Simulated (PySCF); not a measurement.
Screening by computed properties: pick the candidate that meets the target.

All species are isolated and taken at one optimised geometry, non-relativistic unless stated. Electronic properties by PySCF.

Dipoles, sizes and rotational constants follow the conformer. The torsions of the flexible species, by atom-mapped SMILES:
- `[CH3:1][CH2:2][SiH:3]([CH3:4])[CH2:5][CH3:6]`: C1–C2–Si3–C4 180°, C2–Si3–C5–C6 -58°
- `[CH3:1][C:2](=[O:3])[c:4]1[n:5][n:6][s:7][c:8]1[F:9]`: C1–C2–C4–N5 0°
- `[CH3:1][C:2](=[O:3])[c:4]1[cH:5][n:6][n:7][cH:8][n:9]1`: C1–C2–C4–C5 -165°

The conformers of `F[C@@H]1COC(=S)C1` and `O=C1CCS[C@@H]1F` aren't listed.

**Question.** Wanted: lowest triplet excitation (Tamm–Dancoff) between 2.5 eV and 5 eV (TDA CAM-B3LYP/def2-SVPD) and lowest singlet excitation below 3.7 eV (TDDFT CAM-B3LYP/def2-SVPD), at GFN2-xTB geometries. Which candidate meets both?
A. `CC(=O)c1cnncn1`
B. `CC(=O)c1nnsc1F`
C. `C#C/C=C1/C=CC1=C`
D. `CC[SiH](C)CC`
E. `F[C@@H]1COC(=S)C1`

**Answer.** E. Computed values:
| species | lowest triplet excitation (Tamm–Dancoff) | lowest singlet excitation |
| --- | --- | --- |
| CC(=O)c1cnncn1 | 2.20 eV | 2.83 eV |
| C#C/C=C1/C=CC1=C | 2.75 eV | 4.65 eV |
| F[C@@H]1COC(=S)C1 | 2.88 eV | 3.24 eV |
| CC(=O)c1nnsc1F | 3.34 eV | 4.06 eV |
| CC[SiH](C)CC | 7.46 eV | 7.66 eV |

**Question.** Wanted: HOMO–LUMO gap below 7.8 eV (CAM-B3LYP/def2-SVPD) and static isotropic polarisability above 90 au (CAM-B3LYP/def2-SVPD), at GFN2-xTB geometries. Which candidate meets both?
A. `O=C1CCS[C@@H]1F`
B. `C#C/C=C1/C=CC1=C`
C. `CC(=O)c1cnncn1`
D. `CC[SiH](C)CC`
E. `F[C@@H]1COC(=S)C1`
F. `n1c(c(sn1)F)C(=O)C`

**Answer.** B. Computed values:
| species | HOMO–LUMO gap | static isotropic polarisability |
| --- | --- | --- |
| CC(=O)c1cnncn1 | 6.66 eV | 78.3 au |
| C#C/C=C1/C=CC1=C | 7.31 eV | 98.3 au |
| F[C@@H]1COC(=S)C1 | 7.47 eV | 72.2 au |
| n1c(c(sn1)F)C(=O)C | 8.13 eV | 80.4 au |
| O=C1CCS[C@@H]1F | 8.38 eV | 67.5 au |
| CC[SiH](C)CC | 10.51 eV | 87.5 au |

**Question.** Wanted: dipole moment between 1 D and 3.3 D (CAM-B3LYP/def2-SVPD) and HOMO energy below -9 eV (CAM-B3LYP/def2-SVPD), at GFN2-xTB geometries. Which candidate meets both?
A. `CC(=O)c1nnsc1F`
B. `CC(=O)c1cnncn1`
C. `Cn1ccpc1[SiH3]`
D. `C(C)[SiH](CC)C`
E. `C#C/C=C1/C=CC1=C`

**Answer.** A. Computed values:
| species | dipole moment | HOMO energy |
| --- | --- | --- |
| C(C)[SiH](CC)C | 0.44 D | -9.26 eV |
| C#C/C=C1/C=CC1=C | 1.33 D | -7.69 eV |
| CC(=O)c1nnsc1F | 1.50 D | -9.36 eV |
| CC(=O)c1cnncn1 | 3.07 D | -8.60 eV |
| Cn1ccpc1[SiH3] | 3.51 D | -7.52 eV |

Cost: 7 timed runs behind this (TDDFT CAM-B3LYP/def2-SVPD; inputs of 12 to 20 atoms) took 34 to 84 s of wall time each (median 54 s), on one thread of various AMD EPYC and Arm Neoverse processors (where recorded). Some hosts were shared with other jobs.
